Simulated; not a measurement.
Which isomer of C4H9Al gives these data?

These gas-phase data were calculated for one isomer of C4H9Al at PBE0-D3(BJ)/def2-SVP (harmonic, unscaled wavenumbers; equilibrium rotational constants with average atomic masses):

```
rotational constants            : 5.319, 4.292, 2.6 GHz
all wavenumbers above 1500 cm⁻¹ : 3125, 3125, 3090, 3083, 3032, 3032, 3032, 3031, 1920
```

Candidates:

(1) `C1C[CH2][AlH][CH2]1`, a singlet
(2) `CC(C)=[CH][AlH2]`, a singlet

Q: Assign the data to one candidate and say why.

A: Candidate (1). 1 mode lies between 1700 and 2050 cm⁻¹, one for each Al–H bond, while (2) has 2.

The same quantities for all candidates:

|  | rotational constants (GHz) | wavenumbers above 1500 cm⁻¹ | E above the lowest, PBE0-D3(BJ)/def2-SVP (kcal/mol) |
| --- | --- | --- | --- |
| (1) | 5.319, 4.292, 2.6 | 3125, 3125, 3090, 3083, 3032, 3032, 3032, 3031, 1920 | 0.0 |
| (2) | 8.091, 2.075, 1.686 | 3171, 3170, 3118, 3117, 3115, 3044, 3039, 1922, 1915, 1679 | 16.1 |

Harmonic stretches to hydrogen usually lie a few per cent above observed fundamentals. Each candidate is one conformer. Programs: an electronic-structure code.

Cost: 4 timed runs behind this (inputs of 14 atoms) needed 22 s to 3.7 min of wall time each, on 2 threads of Intel Xeon Platinum 8488C (Sapphire Rapids). Launch command: `dft run input.yaml --threads 2 --pin off --max-ram 4350MiB --events-out events.jsonl --progress --plain --runs-dir runs`. The hosts were shared with other jobs. The program was a development build.
